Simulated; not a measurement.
Gas-phase electronic energies from the program, PBE0-D4/def2-TZVP geometries. CCSD(T)/CBS is the MP2 limit (def2-TZVPP, def2-QZVPP) plus CCSD(T) − MP2 in def2-TZVPP, frozen cores. This one scheme is used for every species. Functionals use def2-TZVPP. Elements past krypton have def2 core potentials. For Sb outer-core shells are correlated without core-valence functions, which leaves a few kJ/mol of doubt a bond. One conformer a species, not always the lowest.

Consider the formal hydrolysis of the Sb–S bond: `C[CH2][SbH][SH]` + H₂O → `C[CH2][SbH][OH]` + H₂S.

`C[CH2][SbH][SH]`:

Z-matrix (Å, degrees):
```
C
C 1 1.518
H 1 1.094 2 112.0
H 1 1.094 2 111.2 3 -119.8
H 1 1.093 2 111.6 3 120.5
Sb 2 2.167 1 111.9 3 -58.8
H 2 1.091 1 112.0 3 -179.1
H 2 1.092 1 111.7 3 60.2
S 6 2.429 2 96.5 1 -160.6
H 6 1.714 2 92.3 1 -67.3
H 9 1.342 6 93.8 2 -122.9
```

H₂O:

```xyz
3

O     0.389    0.001   -0.005
H    -0.185   -0.334    0.687
H    -0.204    0.333   -0.682
```

`C[CH2][SbH][OH]`:

```xyz
11

C     0.803    1.465   -0.046
C     0.159    0.244    0.588
Sb    0.074   -1.449   -0.741
O    -1.497   -2.231    0.173
H     0.247    1.800   -0.925
H     0.840    2.303    0.657
H     1.832    1.269   -0.362
H    -0.877    0.432    0.880
H     0.701   -0.076    1.480
H    -0.852   -0.571   -1.895
H    -1.430   -3.188    0.191
```

H₂S:

Cartesian coordinates in Å:
```
S 0.468 0.402 0.053
H -0.867 0.518 0.104
H 0.399 -0.921 -0.157
```

```
         level  ΔE (kJ/mol)  difference from CCSD(T)/CBS
        PBE-D4         51.4                          0.5
     r2SCAN-D4         47.2                         -3.7
       PBE0-D4         55.9                          5.0
       ωB97X-V         42.0                         -8.9
       ωB97M-V         46.1                         -4.8
        r2SCAN         46.4                         -4.5
 HF/def2-TZVPP         43.7                         -7.2
MP2/def2-TZVPP         52.9                          2.0
 HF/def2-QZVPP         41.9                         -9.0
MP2/def2-QZVPP         54.8                          3.9
   CCSD(T)/CBS         50.9                            0
```

Largest T1 diagnostic among the species: 0.013.

From PBE to PBE0 (25 % exact exchange), in def2-TZVPP and without D4, ΔE moves by +4.8 kJ/mol. The D4 term adds +5.4 kJ/mol with B3LYP and +2.9 kJ/mol with PBE0; it sums over pairs of atoms, weighted by their polarisabilities, and B3LYP, whose exchange is more repulsive, gets the larger term.

B3LYP here is the variant with VWN-RPA as its local correlation; programs differ in this.

CCSD(T)/CBS has its own doubt, a few kJ/mol and more with outer-core shells, so smaller differences from it don't rank the levels.

Wall-clock times of runs on species here (3 to 11 atoms): B97M-V/def2-TZVPP single point (2 runs), 0.55 s each on 2 threads; PBE0-D4/def2-TZVPP single point (4 runs), 0.2 to 3.4 s each on 2 to 4 threads; r2SCAN-D4/def2-TZVPP single point (4 runs), 0.45 to 5.5 s each on 2 to 4 threads; CCSD(T)/def2-QZVPP single point (2 runs), 1.4 to 8 s each on 2 threads; PBE0-D4/def2-TZVP relaxation (4 runs), 0.6 to 32 s each on 2 to 4 threads; CCSD(T)/def2-TZVPP single point (4 runs), 0.3 s to 3.8 min each on 2 to 4 threads. The processor was Arm Neoverse V1 (where recorded). Some hosts were shared with other jobs. The program was a development build.
